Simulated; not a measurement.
Gas-phase electronic energies from the program, PBE0-D4/def2-TZVP geometries. CBS: MP2 limit from def2 TZ/QZ plus the TZ coupled-cluster correction, frozen cores. DFT in def2-TZVPP. B3LYP here is the variant with VWN-RPA as its local correlation; programs differ in this. Each species was taken in one conformer, which may not be the lowest.

Reaction (ligand exchange at a P–N bond): `F[SiH2]NP` + `NCS` → `NCSP` + `N[SiH2]F`

CCSD(T)/CBS gives -49.6 kJ/mol.

Q: Another level gave -45.6 kJ/mol. Which?
A. HF/def2-TZVPP
B. B3LYP-D4/def2-TZVPP
C. CCSD(T)/def2-TZVPP
D. PBE0-D4/def2-TZVPP

A: C. CCSD(T)/def2-TZVPP -45.6, HF/def2-TZVPP -33.1, PBE0-D4 -57.5, B3LYP-D4 -51.7 kJ/mol.

Largest T1 diagnostic among the species: 0.012.

From BLYP to BHLYP (50 % exact exchange), in def2-TZVPP and without D4, ΔE moves by +10.3 kJ/mol. At CCSD(T), def2-SVP lies +9.9 kJ/mol from the extrapolated value and def2-TZVPP +3.9 kJ/mol.

CCSD(T)/CBS has its own doubt, a few kJ/mol and more with outer-core shells, so smaller differences from it don't rank the levels.

Wall-clock times of runs on species here (7 to 10 atoms): CCSD(T)/def2-SVP single point (4 runs), 1 to 4.5 s each; PBE0-D4/def2-TZVP vibrational analysis (4 runs), 43 s to 3.3 min each. They ran on 2 threads of Arm Neoverse V1 or Arm Neoverse V2 (where recorded). Some hosts were shared with other jobs. The program was a development build.
